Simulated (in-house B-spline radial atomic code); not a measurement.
**The hassium ion Hs¹²⁺: [Kr] 4d10 4f14 5s1 5p6 (5d3/2)4 (5d5/2)5 5f12 6s2 6p6 (with a hole in an inner shell)**

Computed with an all-electron radial atomic-structure program (B-spline basis): Dirac-Hartree-Fock, average of the jj configuration, Fermi nucleus of rms radius 5.96664 fm.

Z_r = [3n² - l(l+1)]/(2<r>); Z_e = n√(-2ε); the last column is Slater's effective charge. Values are occupation-weighted means over j. An effective charge above Z reflects the relativistic contraction of the inner shells.

```csv
shell,electrons,ε (eV),<r> (bohr),Z_r,Z_e,Slater
1s,2,-174730,0.01052,142.61,113.32,107.70
2s,2,-35292,0.04318,138.96,101.86,103.85
2p,6,-28358,0.04235,118.06,91.31,103.85
3s,2,-9630.7,0.1138,118.62,79.82,96.75
3p,6,-7719.8,0.1207,103.59,71.46,96.75
3d,10,-6034,0.1134,92.63,63.18,86.85
4s,2,-2909.4,0.2447,98.08,58.49,80.25
4p,6,-2272.4,0.2674,86.01,51.69,80.25
4d,10,-1645.9,0.2799,75.02,43.99,68.85
4f,14,-1111.9,0.2674,67.32,36.16,57.45
5s,1,-911.15,0.4895,76.61,40.92,50.70
5p,6,-687.64,0.5499,66.37,35.55,50.70
5d,9,-465.19,0.624,55.29,29.24,38.20
6s,2,-317.82,0.9671,55.84,29.00,21.75
5f,12,-266.7,0.7314,43.07,22.14,28.15
6p,6,-246.57,1.12,47.34,25.54,21.75
```

The least bound orbital is 6p3/2 at -231.8 eV, and it is also the most diffuse (<r> = 1.172 bohr). The part-filled 5s shell lies below the filled 6p shell in orbital energy.

For the 1s electron the small component carries 18.8 % of the norm, the zero-frequency Breit interaction raises the level by 914.6 eV, self-energy by 702.7 eV, and vacuum polarisation lowers it by 229.6 eV.

Run time: the run behind this took 1.8 s of wall time on one thread (processor not recorded).
